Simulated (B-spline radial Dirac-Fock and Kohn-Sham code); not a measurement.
Auger decay of the L1 hole in Sg⁺

System: the Sg⁺ ion, configuration [Rn] 5f14 6d3 7s2 (predicted ground configuration).

The run's input, task.json:

```json
{"items": [{
  "Z": 106,
  "q": 1,
  "cfg": [[1, 0, 2], [2, 0, 2], [2, 1, 6], [3, 0, 2], [3, 1, 6], [3, 2, 10], [4, 0, 2], [4, 1, 6], [4, 2, 10], [4, 3, 14], [5, 0, 2], [5, 1, 6], [5, 2, 10], [5, 3, 14], [6, 0, 2], [6, 1, 6], [6, 2, 3], [7, 0, 2]],
  "A": 269,
  "rrms": 5.9666,
  "do": ["binding", "quiet", "decay"],
  "holes": ["K", "L1", "L2", "L3", "M1", "M2", "M3", "M4", "M5", "N1", "N2", "N3", "N4", "N5", "N6", "N7"]
}]}
```

Run with: `python xray_run.py task.json out`

Method: independent-particle rates on relativistic LDA orbitals of the hole state (multipoles up to L = 3, Coulomb Auger matrix elements, transition energies from Dirac-Fock). Computed with a radial atomic solver. Kinetic energies are configuration averages from the vacuum level; the two-hole energies are estimated from single-hole states.

```
transition  kinetic energy (eV)  width (meV)  share (%)
   L1-L2N6                175.8          194        1.4
   L1-L2N7                202.6          258        1.9
   L1-L3M2                455.3          374        2.7
   L1-L3M3               2384.6          392        2.8
   L1-L3M4               3081.5         3220       23.3
   L1-L3M5               3440.1         3640       26.4
   L1-L3N1               6371.8          252        1.8
   L1-L3N4               7483.4          595        4.3
   L1-L3N5               7578.8          666        4.8
   L1-L3N6               8044.0          295        2.1
   L1-L3N7               8070.9          338        2.4
   L1-M1M2              15717.8          227        1.6
   L1-M1M3              17622.7          270        2.0
   L1-M1M4              18324.3          184        1.3
   L1-M1M5              18669.7          199        1.4
   L1-M4M5              21751.8          250        1.8
```

Coster-Kronig rates are the weakest part of this model and often come out 1.5 to 2.5 times too large. The listed channels hold 82 % of the non-radiative rate. Summed by principal shells, of 13.8 eV in all: LLM 55.3 %, LLN 20.3 %, LMM 10.6 %, LLO 5.9 %, LMN 5.0 %, LMO 1.2 %.
